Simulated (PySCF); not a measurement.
# Computed properties of C₃H₄BrF, SMILES C/C(Br)=C\F

(E)-2-bromo-1-fluoroprop-1-ene (C3H4BrF), SMILES C(=C/F)(/C)Br. Coordinates come from a PBE0-D3(BJ)/def2-SVP optimisation. The values are those of a single conformer. All values are computed for the isolated molecule unless a solvent is named; none is compared with measurement here.

**Structure.** The optimised structure has Cs symmetry. All 21 harmonic modes at PBE0-D3(BJ)/def2-SVP (PySCF) are real, so it is a minimum. With heavy atoms numbered as in [CH3:1]/[C:2]([Br:3])=[CH:4]\[F:5], the shortest bond between them is C4–F5 at 1.331 Å and the longest C2–Br3 at 1.889 Å.

**Vibrations.** The strongest infrared lines (harmonic, unscaled, degenerate partners summed) lie at 1205 cm⁻¹ (118 km/mol, C 47 %, F 31 %, H 22 %), 1111 cm⁻¹ (107 km/mol, C 60 %, H 34 %), 1773 cm⁻¹ (34 km/mol, C 95 %). The softest mode is at 178 cm⁻¹ and the zero-point energy is 39.7 kcal/mol.

**Electronic structure.** r2SCAN/def2-TZVP (PySCF) places the frontier levels at -6.08 and -0.78 eV, a gap of 5.30 eV, and gives a dipole moment of 0.58 D and a mean polarisability of 56.7 bohr³. PBE/def2-TZVP (PySCF) at the same geometry gives -5.85 and -1.03 eV, so its gap is 0.48 eV narrower. An orbital gap is neither the optical nor the fundamental gap.

**Excitations.** TDDFT-CAM-B3LYP/def2-SVPD (PySCF) has S1 at 5.42 eV (229 nm, f = 0.000, dark); the most intense of the 10 singlets computed lies at 6.57 eV (f = 0.24). T1 (TDA) is at 4.06 eV. TDDFT-PBE/def2-SVPD (PySCF) puts S1 at 4.91 eV. No vertical singlet excitation falls in the visible range (under 3.1 eV).

**NMR.** GIAO shifts at PBE0/pcSseg-1 (PySCF) (non-relativistic, atoms alike by connectivity averaged): ¹³C from 22.0 to 157.5 ppm against TMS; ¹H from 2.4 to 7.2 ppm against TMS; ¹⁹F at -119.2 ppm against CFCl3. Without spin–orbit terms, shifts of atoms bonded to Cl or Br come out too high.

**Solvation.** SMD-PBE0/6-31G* (PySCF) gives 0.0 kcal/mol in water, -3.2 kcal/mol in n-hexane, -3.9 kcal/mol in acetone (1 M in both phases, gas-phase geometry); of these solvents acetone holds the molecule best.
